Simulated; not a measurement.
Species: S V. Configuration: [Ne] 3s2.

Method: non-relativistic Kohn-Sham, SOGGA, spin-polarised, spherical densities, point nucleus; computed with a radial shooting solver on a logarithmic mesh with Libxc functionals.

Energy parts (eV):
part                      energy
total                 -10693.147
kinetic                10681.957
electron-nucleus      -24758.354
Hartree                 4011.409
exchange-correlation    -628.159

Orbitals (lengths in bohr, moments of r in powers of bohr):
| orbital | occ. | eigenvalue (eV) | <r^2> | <r> |
|---|---|---|---|---|
| 1s | 2 | -2455.113 | 0.01275 | 0.09739 |
| 2s | 2 | -269.1605 | 0.2733 | 0.4796 |
| 2p | 6 | -215.7385 | 0.2418 | 0.4404 |
| 3s | 2 | -65.5331 | 2.468 | 1.472 |

The highest occupied level is 3s at -65.533 eV. Summed over all electrons, <r^2> = 6.958 bohr^2, which gives a Langevin (diamagnetic) susceptibility term of -5.51 x 10^-6 cm^3/mol. The density falls to 0.001 e/bohr^3 at r = 2.81 bohr.

The calculation behind this took 0.07 s (wall time) on one thread (processor not recorded).
